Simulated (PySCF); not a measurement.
Excitation energy of Am⁺ by level of theory

Am⁺ [Rn] 5f7 7s1 (9S) → Am⁺ [Rn] 5f6 6d1 7s1 (high-spin determinant), as a difference of total energies. All numbers are calculated (PySCF 2.14, the spin-free X2C one-electron Hamiltonian (Gaussian nucleus), in cc-pVDZ-X2C (9s8p6d4f1g, 100 functions)). Correlated levels: valence: [Xe] 4f14 5d10 frozen. The calculations carry no spin-orbit coupling.

```csv
method,excitation energy (eV)
UHF,1.924
MP2 (valence),3.377
SCS-MP2 (valence),2.782
CCSD (valence),2.995
CCSD(T) (valence),3.058
```

Task: How much does correlation contribute at CCSD(T) (valence)?

Result: 3.058 − (1.924) = 1.134 eV, measured against UHF.

A first-order spin-orbit estimate (lowest level to lowest level, LS coupling) adds -1.023 eV.

One determinant can mix LS terms or lose the atom's symmetry, so its energy needn't be that of a pure term.
